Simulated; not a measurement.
Harmonic frequencies (cm⁻¹) at PBE0-D4/def2-TZVP from the program: 134, 142, 352, 436, 505, 587, 648, 684, 749, 832, 922, 944, 946, 988, 1164, 1184, 1429, 2222, 2231, 2243, 2247, 3051, 3096, 3484.

Task: Which molecule is it?
A. `CC1=C[SiH2]1`
B. `C#CC[SiH3]`
C. `CC#C[SiH3]`
D. `C=C=C[SiH3]`

Result: B.

Wall times of runs on species here: PBE0-D4/def2-TZVP vibrational analysis (4 runs), 1.9 to 2.7 min each. They ran on 2 threads of various AMD EPYC and Arm Neoverse processors. Shared hosts; development build.
